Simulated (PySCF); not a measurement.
**Simulated absorption spectrum**

C3H11FSi2.
InChI=1S/C3H11FSi2/c4-1-3(6)2-5/h3H,1-2H2,5-6H3/t3-/m1/s1

Theory: PySCF, TDDFT B3LYP/def2-SVPD, vertical, gas phase, core orbitals frozen in the response. The structure is a single GFN2-xTB conformer in the gas phase; no vibrational or solvent corrections. Torsions of this conformer, `[F:1][CH2:2][C@@H:3]([SiH3:4])[CH2:5][SiH3:6]`: F1–C2–C3–Si4 167°, C2–C3–C5–Si6 59°.

Each state is given a Gaussian of 0.25 eV full width at half maximum, with ε(max) = 2.175×10⁸ f / Δν̃ (Δν̃ the width in cm⁻¹). The cross-section is σ = 3.8235×10⁻²¹ ε cm², given in Mb (10⁻¹⁸ cm²). The width is an assumption, not a result. The curve ends short of the highest state used, and states not computed would add to its high-energy end.

| E (eV) | σ (Mb) |
| --- | --- |
| 6.55 | 0.00 |
| 6.58 | 0.00 |
| 6.60 | 0.00 |
| 6.63 | 0.00 |
| 6.65 | 0.01 |
| 6.68 | 0.02 |
| 6.71 | 0.03 |
| 6.73 | 0.04 |
| 6.76 | 0.07 |
| 6.78 | 0.09 |
| 6.81 | 0.13 |
| 6.83 | 0.16 |
| 6.86 | 0.20 |
| 6.89 | 0.22 |
| 6.91 | 0.24 |
| 6.94 | 0.24 |
| 6.96 | 0.23 |
| 6.99 | 0.20 |
| 7.01 | 0.18 |
| 7.04 | 0.14 |
| 7.06 | 0.11 |
| 7.09 | 0.08 |
| 7.12 | 0.05 |
| 7.14 | 0.04 |
| 7.17 | 0.03 |
| 7.19 | 0.04 |
| 7.22 | 0.07 |
| 7.24 | 0.12 |
| 7.27 | 0.26 |
| 7.29 | 0.43 |
| 7.32 | 0.89 |
| 7.35 | 1.78 |
| 7.37 | 2.78 |
| 7.40 | 5.28 |
| 7.42 | 7.92 |
| 7.45 | 13.99 |
| 7.47 | 19.85 |
| 7.50 | 32.05 |
| 7.53 | 48.79 |
| 7.55 | 62.41 |
| 7.58 | 85.79 |
| 7.60 | 102.49 |
| 7.63 | 127.22 |
| 7.65 | 142.10 |

Problem. Locate the maxima and give the states behind the curve.

Solution. 179 nm (6.93 eV), ε about 63, made up of S1 (100%) (ε in L mol⁻¹ cm⁻¹; maxima over ε = 5, shares over 10%). At its high-energy end, 7.65 eV, the curve is still rising (ε about 37000, from S3 and S4). The states used: S1 6.93 eV (f 0.0006); S2 7.51 eV (f 0.0049); S3 7.67 eV (f 0.223); S4 7.77 eV (f 0.200); S5 7.79 eV (f 0.047); S6 7.96 eV (f 0.0002); S7 8.10 eV (f 0.015); S8 8.25 eV (f 0.0056).

Problem. What would ε be at 6.93 eV, the highest of these maxima, with half the width (0.125 eV)?

Solution. About 125 L mol⁻¹ cm⁻¹ against 62.6, a factor of about 2.00; a lone state at its own centre would give exactly 2.

Problem. Coming from long wavelengths, where does ε first pass 100 L mol⁻¹ cm⁻¹?

Solution. At about 170 nm (7.29 eV), 0.36 eV above S1.

Time and hardware: the TDDFT B3LYP/def2-SVPD run behind this (17 atoms in its input) took 32 s of wall time on one thread of Arm Neoverse V2, with a peak memory of 0.89 GiB. The host was shared, so the time is rough.
